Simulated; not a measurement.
PBE against PBE0 for C2H5AlO (SMILES C=[CH][AlH][OH]), multiplicity 1. Each level is taken at its own relaxed geometries (where no basis is named, def2-TZVP; correlated levels with the program's default frozen cores; DFT functionals carry a dispersion term only where D3 is named).

The structure compared is the lowest at PBE0 among those that both levels reach and that pass the checks made (modes over 15 cm⁻¹, clear bonding, no singlet with degenerate open orbitals and, where defined, T1 under 0.022 for singlets or 0.03 for open shells and <S²> within 0.1 of the pure value). Its geometry at PBE:

```xyz
9

C     -1.3712    -0.8175     0.4853
C     -0.8048     0.4012     0.5486
Al     0.9247     0.7744    -0.2585
O      1.6573    -0.5594    -1.0579
H     -0.8826    -1.6536    -0.0251
H     -2.3449    -1.0424     0.9363
H     -1.3661     1.1808     1.0809
H      1.6690     2.1860    -0.2215
H      2.5185    -0.4693    -1.4880
```
Charge 0, spin multiplicity 1.

| quantity | PBE | PBE0 | MP2 |
|---|---|---|---|
| lost C–Al, Al–H, O–H; formed C–O, Al–H, O–H (bonds: 1 Al–H, 1 Al–O, 1 C–C, 3 C–H, 1 C–O, 1 H–O) (Cs) above [CH2][CH][AlH][OH] (Cs) (kcal/mol) | 62.6 | ? | - |
| [CH2][AlH][CH]O (Cs) above [CH2][CH][AlH][OH] (Cs) (kcal/mol) | 90.3 | ? | - |
| [CH2][CH][AlH][OH] (Cs) above [CH2][CH][AlH][OH] (Cs) [another conformation, C–Al–O–H torsions 0° against 180°] (kcal/mol) | 0.6 | ? | 0.7 |
| mean Al–H bond (Å) | 1.596 | ? | 1.579 |
| mean C–Al bond (Å) | 1.945 | ? | 1.939 |
| mean C–C bond (Å) | 1.345 | ? | 1.346 |
| mean C–H bond (Å) | 1.096 | ? | 1.088 |
| mean O–Al bond (Å) | 1.719 | ? | 1.708 |
| mean O–H bond (Å) | 0.967 | 0.955 | 0.960 |
| highest mode (cm⁻¹) | 3802 | 3967 | 3914 |
| harmonic zero-point energy (kcal/mol) | 37.91 | 39.16 | 39.33 |

Problem. Estimate the withheld PBE0 values from the levels shown.

Solution. 
- lost C–Al, Al–H, O–H; formed C–O, Al–H, O–H (bonds: 1 Al–H, 1 Al–O, 1 C–C, 3 C–H, 1 C–O, 1 H–O) (Cs) above [CH2][CH][AlH][OH] (Cs) (kcal/mol), PBE0: 65.3
- [CH2][AlH][CH]O (Cs) above [CH2][CH][AlH][OH] (Cs) (kcal/mol), PBE0: 101.1
- [CH2][CH][AlH][OH] (Cs) above [CH2][CH][AlH][OH] (Cs) [another conformation, C–Al–O–H torsions 0° against 180°] (kcal/mol), PBE0: 0.6
- mean Al–H bond (Å), PBE0: 1.586
- mean C–Al bond (Å), PBE0: 1.934
- mean C–C bond (Å), PBE0: 1.336
- mean C–H bond (Å), PBE0: 1.089
- mean O–Al bond (Å), PBE0: 1.700

PBE − PBE0: lost C–Al, Al–H, O–H; formed C–O, Al–H, O–H (bonds: 1 Al–H, 1 Al–O, 1 C–C, 3 C–H, 1 C–O, 1 H–O) (Cs) above [CH2][CH][AlH][OH] (Cs) (kcal/mol) -2.7; [CH2][AlH][CH]O (Cs) above [CH2][CH][AlH][OH] (Cs) (kcal/mol) -10.8; [CH2][CH][AlH][OH] (Cs) above [CH2][CH][AlH][OH] (Cs) [another conformation, C–Al–O–H torsions 0° against 180°] (kcal/mol) -0.1; mean Al–H bond (Å) +0.010; mean C–Al bond (Å) +0.011; mean C–C bond (Å) +0.010; mean C–H bond (Å) +0.008; mean O–Al bond (Å) +0.019; mean O–H bond (Å) +0.012; highest mode (cm⁻¹) -165; harmonic zero-point energy (kcal/mol) -1.25.

A dash: that level gave no like point that passes the checks.

Energy differences are electronic, without zero-point terms. The ab initio and DFT runs are restricted. MP2 started from a stationary point reached with PBE0/def2-TZVP. Only some starts were tried; other isomers or loose complexes may lie lower. Modes are matched by rank, not by symmetry. 

PBE0 is itself an approximate functional, so these are differences between two approximations. Differences are taken before rounding.
The multiplicity was held at 1; other spin states were not compared, and one may lie lower.
Bonds are judged by distance (1.2 times the sum of covalent radii, 1.32 for bridging hydrogen, 1.5 where pieces are held stiffly; atoms across a flat four-ring of two O, N, S or halogen bridges, and doubly bridged s-block atoms, are not joined).
